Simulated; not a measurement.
Trial structure: [H6NSi2]− (intended: bonds 6 H–Si, 2 N–Si), positions of Si1 and N2 exchanged.

```xyz
9

Si    -0.0010    -0.2193    -0.6120
N      1.5407    -0.1994     0.0209
Si    -1.5448     0.1685    -0.1180
H      2.4362    -0.9791    -0.8851
H      2.2178     1.1375     0.1510
H      1.7921    -0.7933     1.3769
H     -2.1501    -0.6684     0.9750
H     -2.4673    -0.0086    -1.2774
H     -1.8237     1.5621     0.3687
```
Charge -1, spin multiplicity 1.

### Question
Describe the outcome of relaxing it with PBE0/def2-TZVPD, restricted as run.

### Answer
After 28 energy evaluations the energy has fallen by 1111.9 kJ/mol and it rearranges. Against the start: Newly counted as bonds: N2–H4 (1.49 → 1.01 Å), N2–H5 (1.50 → 1.01 Å), N2–H6 (1.50 → 1.02 Å). The end point (C1): minimum.

Final geometry:
```xyz
9

Si     0.4313    -0.0982    -1.6569
N      1.5658    -0.2369     0.1209
Si    -1.4110     0.2635    -0.2840
H      2.2921    -0.9305    -0.0040
H      1.9828     0.6532     0.3459
H      0.9380    -0.5181     0.8741
H     -1.1183    -0.3989     1.0766
H     -2.7359    -0.3358    -0.7210
H     -1.9450     1.6017     0.2483
```

Another start of this set ends 293.1 kJ/mol lower at this level (the intended structure, bonds 6 H–Si, 2 N–Si; Cs). Bonds are judged by distance (1.2 times the sum of covalent radii, 1.32 for bridging hydrogen, 1.5 where pieces are held stiffly; atoms across a flat four-ring of two O, N, S or halogen bridges, and doubly bridged s-block atoms, are not joined).
